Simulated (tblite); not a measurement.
Input of a run (GFN2-xTB geometry optimisation, gas phase (tblite 0.8.0)), started from a force field or distance geometry:
```
{"job": {"kind": "relax", "xc": "GFN2-xTB", "basis": "xTB"}, "charge": 0, "multiplicity": 1}
C      2.621800     0.076600    -0.494400
C      1.251300     0.638400    -0.793300
C      0.103400     0.150800    -0.308000
C     -1.249800     0.759600    -0.618100
C     -2.097200     0.195000     0.532600
N     -1.562300    -1.147400     0.751500
C     -0.100900    -1.007100     0.609600
H      2.590900    -0.781900     0.177900
H      3.239300     0.844900    -0.022400
H      3.091100    -0.228300    -1.422500
H      1.232500     1.498600    -1.443900
H     -1.244200     1.842800    -0.605900
H     -1.618000     0.389900    -1.567400
H     -1.981800     0.807800     1.426700
H     -3.160500     0.169600     0.263800
H     -1.792100    -1.468300     1.702900
H      0.319800    -1.931100     0.210000
H      0.347700    -0.803900     1.589400
```

Output (eV, eV/Å):
```
step      E/eV     max force
  0    -580.96149    1.370
  1    -580.99341    0.892
  2    -581.00413    0.264
  3    -581.01100    0.280
  4    -581.02359    0.203
  5    -581.02784    0.183
  6    -581.03174    0.158
  7    -581.03429    0.161
  8    -581.03630    0.112
  9    -581.03724    0.063
 10    -581.03772    0.041
 11    -581.03802    0.038
 12    -581.03825    0.028
 13    -581.03840    0.030
 14    -581.03852    0.029
 15    -581.03866    0.028
 16    -581.03883    0.030
 17    -581.03902    0.030
 18    -581.03920    0.030
 19    -581.03936    0.027
 20    -581.03949    0.029
 21    -581.03960    0.028
 22    -581.03972    0.025
 23    -581.03985    0.028
 24    -581.04000    0.030
 25    -581.04014    0.025
 26    -581.04023    0.022
 27    -581.04029    0.017
 28    -581.04034    0.017
 29    -581.04038    0.020
 30    -581.04043    0.017
 31    -581.04047    0.018
 32    -581.04052    0.015
 33    -581.04055    0.015
 34    -581.04058    0.012
 35    -581.04060    0.012
 36    -581.04062    0.012
 37    -581.04064    0.015
 38    -581.04067    0.017
 39    -581.04071    0.018
 40    -581.04074    0.016
 41    -581.04077    0.017
 42    -581.04081    0.013
 43    -581.04084    0.015
 44    -581.04086    0.016
 45    -581.04090    0.017
 46    -581.04094    0.018
 47    -581.04099    0.019
 48    -581.04105    0.017
 49    -581.04111    0.018
 50    -581.04117    0.020
 51    -581.04122    0.018
 52    -581.04127    0.018
 53    -581.04131    0.013
 54    -581.04133    0.010
 55    -581.04134    0.011
 56    -581.04136    0.012
 57    -581.04137    0.010
```

Task: Summarise the run.

Result: The energy falls by 0.080 eV over 57 L-BFGS steps, the largest force on an atom goes from 1.37 to 0.010 eV/Å, and the atoms move by 0.063 Å rms after alignment. The bond that changes most is N6–C7 (secondary amine nitrogen to sp3 carbon bound to nitrogen), which shortens by 0.020 Å. Bonds longer at the end by more than 0.005 Å: 6 of 18; shorter: 9. Among the angles that change most is N6–C7–H18, from 109.7° to 113.2°. Among the dihedrals that turn most is H16–N6–C7–H18, from -27° to -37°. The energy never rose by more than 1e-5 eV on the way. The first step brought 40 % of the lowering.

Task: What are the final bond lengths?

Result: C1–C2 1.494 Å, C2=C3 1.323 Å, C3–C4 1.507 Å, C4–C5 1.528 Å, C5–N6 1.452 Å, N6–C7 1.455 Å, C3–C7 1.508 Å, C1–H8 1.086 Å, C1–H9 1.090 Å, C1–H10 1.090 Å, C2–H11 1.083 Å, C4–H12 1.089 Å, C4–H13 1.092 Å, C5–H14 1.105 Å, C5–H15 1.092 Å, N6–H16 1.014 Å, C7–H17 1.094 Å, C7–H18 1.104 Å. Numbering counts from 1 in the input's order; the species is `C/C=C1/CCNC1`.

Its GFN2-xTB frequencies are all real (lowest 78 cm⁻¹). The numbers are those of one conformer.

All values are computed, not measured.

Wall time of the runs with 18 atoms in the input: GFN2-xTB geometry optimisation, 0.86 s; GFN2-xTB harmonic vibrations run, 1.8 s. They ran on one thread of Intel Xeon at 2.5 GHz. This isn't a like-for-like benchmark. The hosts were shared with other jobs.
